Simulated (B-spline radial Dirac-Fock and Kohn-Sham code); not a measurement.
**Pa²⁺: non-radiative channels of the 4s vacancy**

System: the Pa²⁺ ion in the configuration [Rn] 5f2 6d1, inside a Watson sphere of charge -2 and radius 1.8 Å (a model of the Madelung potential; inside it an electron's potential energy is raised by 16.0 eV).

Calculated with a radial B-spline solver, using independent-particle radiative and Coulomb Auger rates from relativistic LDA hole-state orbitals, with Dirac-Fock energies. Kinetic energies are configuration averages from the vacuum level; the two-hole energies are estimated from single-hole states.

| transition | kinetic energy (eV) | width (meV) | share (%) |
| --- | --- | --- | --- |
| N1-N2O4 | 39.85 | 1360 | 9.5 |
| N1-N3O1 | 40.47 | 847 | 5.9 |
| N1-N2O5 | 47.43 | 2080 | 14.6 |
| N1-N3O2 | 105.5 | 1000 | 7.0 |
| N1-N2P3 | 129.7 | 216 | 1.5 |
| N1-N3O3 | 157.7 | 925 | 6.5 |
| N1-N3O4 | 256.8 | 804 | 5.6 |
| N1-N3O5 | 264.8 | 1010 | 7.0 |
| N1-N4O1 | 300.7 | 326 | 2.3 |
| N1-N5O1 | 340.8 | 455 | 3.2 |
| N1-N6N7 | 626.4 | 320 | 2.2 |
| N1-N7N7 | 637.4 | 279 | 2.0 |
| N1-N6O1 | 684.8 | 384 | 2.7 |
| N1-N7O1 | 694.7 | 497 | 3.5 |
| N1-N6O3 | 801.7 | 240 | 1.7 |
| N1-N7O3 | 811.8 | 248 | 1.7 |

Coster-Kronig rates are the weakest part of this model and often come out 1.5 to 2.5 times too large. The listed channels hold 77 % of the non-radiative rate. Summed by principal shells, of 14.3 eV in all: NNO 79.2 %, NNP 10.0 %, NNN 7.9 %, NOO 2.3 %, NOP 0.5 %.
